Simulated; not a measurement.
The numbers below are computed, except where a source is named.
Species: Lr IV. Configuration: [Rn] 5f14. Level of theory: Dirac Kohn-Sham, PBE, spin-unpolarised, spherical densities, finite nucleus; Fermi nuclear charge, rms radius 5.95 fm (estimated from 0.836 A^(1/3) + 0.57 fm) (a radial shooting solver on a logarithmic mesh with Libxc functionals).

Unscreened Slater integrals over Kohn-Sham orbitals (eV). Large and small components are both included. Empty in this configuration: 7s1/2.

F0(5f7/2,5f7/2): 24.790
F2(5f7/2,5f7/2): 12.254
F4(5f7/2,5f7/2): 8.0015
F6(5f7/2,5f7/2): 5.8780
F0(5f7/2,5f5/2): 25.176
F2(5f7/2,5f5/2): 12.456
F4(5f7/2,5f5/2): 8.1396
G2(5f7/2,5f5/2): 12.431
G4(5f7/2,5f5/2): 8.1264
G6(5f7/2,5f5/2): 5.9731
F0(5f7/2,6p3/2): 18.215
F2(5f7/2,6p3/2): 7.5148
G2(5f7/2,6p3/2): 4.4263
G4(5f7/2,6p3/2): 3.3216
F0(5f7/2,6p1/2): 20.861
G4(5f7/2,6p1/2): 4.9888
F0(5f7/2,7s1/2): 10.888
G3(5f7/2,7s1/2): 0.65679
F0(5f5/2,5f5/2): 25.580
F2(5f5/2,5f5/2): 12.680
F4(5f5/2,5f5/2): 8.2957
F0(5f5/2,6p3/2): 18.349
F2(5f5/2,6p3/2): 7.4076
G2(5f5/2,6p3/2): 4.1722
G4(5f5/2,6p3/2): 3.1603
F0(5f5/2,6p1/2): 21.069
G2(5f5/2,6p1/2): 6.6189
F0(5f5/2,7s1/2): 10.921
G3(5f5/2,7s1/2): 0.61979
F0(6p3/2,6p3/2): 15.716
F2(6p3/2,6p3/2): 8.6040
F0(6p3/2,6p1/2): 17.019
G2(6p3/2,6p1/2): 8.3606
F0(6p3/2,7s1/2): 10.321
G1(6p3/2,7s1/2): 1.5777
F0(6p1/2,6p1/2): 18.898
F0(6p1/2,7s1/2): 10.593
G1(6p1/2,7s1/2): 0.79249
F0(7s1/2,7s1/2): 8.6666

Cost: the calculation behind this took 0.22 s of wall time on one thread (processor not recorded).
